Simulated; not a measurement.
Born–Oppenheimer molecular dynamics of CH₁₀O₂Si (14 atoms, charge 0, multiplicity 1). It starts at the highest image of a converged band. Of that band: Neighbouring images differ by up to 1.6 eV, so the band resolves the path poorly. A vibrational analysis at the climbing image gives one clearly imaginary mode, 1185i cm⁻¹: a first-order saddle point.

The calculation used UKS B3LYP-D4/def2-SVP.

```
ensemble                      : NVE (velocity Verlet)
time step                     : 0.5 fs
steps asked                   : 200
starting velocities drawn for : 100 K
seed                          : 11245
```

First frame:

```xyz
14
Properties=species:S:1:pos:R:3
Si -0.557 -0.235 -0.682
H 0.945 -0.714 0.068
H -0.675 -1.643 -1.181
H -1.987 0.252 -0.971
C 0.411 0.993 -1.750
H -0.115 -0.193 1.922
O -0.951 0.082 1.080
H 1.175 -0.699 1.223
O 0.945 -0.578 2.297
H 1.406 0.612 -2.028
H 0.560 1.926 -1.179
H -0.158 1.249 -2.658
H -1.840 0.432 1.230
H 0.842 -1.484 2.628
```

What does the run give?

All steps were run.

```
steps done                                               : 200
time covered                                             : 100 fs
mean temperature over the second half                    : 853 K
spread of the potential energy over the second half      : 6.0 meV per atom
mean potential energy of the second half above the start : -83.4 meV per atom
```

The conserved energy stayed within 0.14 meV per atom of its start (net change -0.00043 meV per atom), so the integration is sound. The kinetic energy rose, since the run started high on the potential surface and went downhill. It ends in pieces (CH6OSi + H2 + H2O), so much of that is their flight and rotation, not heat. A run of 0.1 ps of so small a system gives no equilibrium averages. The orbitals stay closed-shell, which can raise the energy where a bond breaks towards radicals; this wasn't checked here.

What happens to the structure?

Between its relaxed ends the band would form Si1–O7, H2–H8, H6–O9 and break Si1–H2, H6–O7, H8–O9. These pairs go: Si1–O7 1.83 → 1.73 Å, H2–H8 1.18 → 0.81 Å, H6–O9 1.19 → 0.97 Å, Si1–H2 1.75 → 8.73 Å, H6–O7 1.22 → 2.91 Å, H8–O9 1.10 → 7.67 Å. In the last frame they stand as after the step (other bonds may differ from the relaxed reactants and products). It ends as CH6OSi + H2 + H2O. Pairs count as bonded within 1.25 times the sum of covalent radii (0.12 Å more for H–H). This is one draw of velocities; another would differ in detail.

How do temperature and energy run in time?


```tsv
time (fs)	T (K)	potential energy less start (eV)	conserved less start (meV/atom)
0.0	100	0.000	0.00
8.0	44	0.087	0.04
16.0	271	-0.266	-0.03
24.0	642	-0.840	0.01
32.0	770	-1.039	0.05
40.0	967	-1.343	0.05
48.0	993	-1.386	-0.03
56.0	897	-1.237	-0.07
64.0	943	-1.308	-0.10
72.0	867	-1.191	-0.03
80.0	821	-1.118	-0.03
88.0	807	-1.098	-0.04
96.0	791	-1.072	-0.02
```

The run took 11 min on 4 threads of Arm Neoverse N1, on a shared host, peak memory 0.32 GiB.
